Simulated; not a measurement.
CH4BBrSi (`BrC1B[SiH2]1`). Charge 0, multiplicity 1.

Z-matrix (Å, degrees):
```
C
B 1 1.472
Si 1 2.075 2 62.3
Br 1 1.913 2 125.0 3 -134.7
H 1 1.089 2 124.8 3 63.3
H 2 1.185 1 132.4 3 137.6
H 3 1.479 1 100.0 2 135.4
H 3 1.486 1 127.4 2 -98.9
```

(1) What are the harmonic wavenumbers in cm⁻¹ at PBE0-D4/def2-TZVP (finite differences of forces, unscaled)? (Estimate.)

(2) Is this a minimum?

(3) Give the ideal-gas thermochemistry at 298.15 K and 1 bar (rigid rotor, harmonic oscillator; point group C1, symmetry number 1).

(4) Rotational constants (cm⁻¹)?

## Answers

(1) Computed: 124, 231, 329, 440, 515, 573, 657, 694, 748, 789, 897, 963, 1153, 1276, 2223, 2263, 2717, 3154.

(2) Yes, all 18 modes are real.

(3) Zero-point energy 118.1 kJ/mol; H(298) − E = 135.4 kJ/mol; entropy 322.7 J/(mol·K), of which translation 170.0, rotation 112.6, vibration 40.2; G(298) − E = 39.2 kJ/mol.

(4) 0.4568, 0.04752, 0.04503.

Wall-clock times of runs on this molecule (8 atoms): PBE0-D4/def2-TZVP relaxation, 90 s; PBE0-D4/def2-TZVP vibrational analysis, 5.2 min. They ran on 2 threads of Arm Neoverse N1. The hosts were shared, and the program was a development build.
